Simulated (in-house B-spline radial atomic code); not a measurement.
Ionising Db2+ with different functionals

Computed with a B-spline radial code for spherical atoms: four-component Dirac-Coulomb Hamiltonian, Fermi nucleus of rms radius 5.95995 fm, spin-restricted, spherical fractional occupations for the functionals, and exact exchange of hybrids averaged over the configuration. The ionisation energy is the difference of two self-consistent energies, [Rn] 5f14 6d2 7s1 → [Rn] 5f14 6d2, without Breit or QED terms; ε is the level of the shell that loses the electron (mean over j).

```tsv
method	rung	ΔSCF (eV)	-ε(7s) (eV)
B97-1	global hybrid	24.28	21.30
PBE0	global hybrid	24.26	21.48
BHandHLYP	global hybrid	24.20	22.35
CAM-B3LYP	range-separated hybrid	24.51	22.88
```

Task: Among the functionals, which spreads more, the ΔSCF values or the orbital energies?

Result: The orbital energies: ΔSCF values span about 0.31 eV and the orbital energies 1.58 eV; here energy differences depend much less on the functional than eigenvalues do.

Task: How do they compare with the NIST value?

Result: NIST lists 23 eV ± 1.6 (tabulated theory, ground level to ground level). Errors run from +1.10 to +1.41 eV; all lie within about twice that uncertainty, so the table can't rank the methods.

Timing: 4 timed runs behind this needed 6.8 to 36 s of wall time each, on one thread (processor not recorded).
